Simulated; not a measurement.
Reactions of C₃H₄F₂Si (`CC1=C(F)[SiH]1F`).

Isolated molecules relaxed with PBE0-D4/def2-TZVP; ΔE leaves out vibrations. CCSD(T)/CBS adds triple-zeta CCSD(T) − MP2 to the extrapolated MP2 energy (def2 sets, frozen cores). This one scheme is used for every species, atoms too. DFT in def2-TZVPP. Open shells (•) are unrestricted, without spin–orbit coupling. Spin–orbit coupling would lower the free atoms: a little for C, F, Si. Each species was taken in one conformer, which may not be the lowest.

```tsv
reaction	ωB97M-V (eV)	r2SCAN-D4 (eV)	CCSD(T)/CBS(def2) (eV)
`CC1=C(F)[SiH]1F` + H₂ → `CC1=C(F)[SiH2]1` + H–F	1.33	1.38	1.28
`CC1=C(F)[SiH]1F` + H₂ → `CC1=C[SiH]1F` + H–F	-0.96	-0.87	-1.10
`CC1=C(F)[SiH]1F` + H₂O → `OC1=C(F)[SiH]1F` + CH₄	0.33	0.26	0.44
`CC1=C(F)[SiH]1F` → 3 C• + 2 F• + 4 H• + Si•	42.74	42.89	42.55
`CC1=C(F)[SiH]1F` → `C#C[SiH](F)CF`	-0.06	0.09	-0.22
```

Largest T1 diagnostic: 0.014, for `OC1=C(F)[SiH]1F`.

Wall-clock times of runs on species here: CCSD(T)/def2-TZVPP single point (9 runs), 0.1 s to 2.7 min each. They ran on 2 to 4 threads of various Arm Neoverse and Intel Xeon processors (where recorded). Some shared hosts; development build.
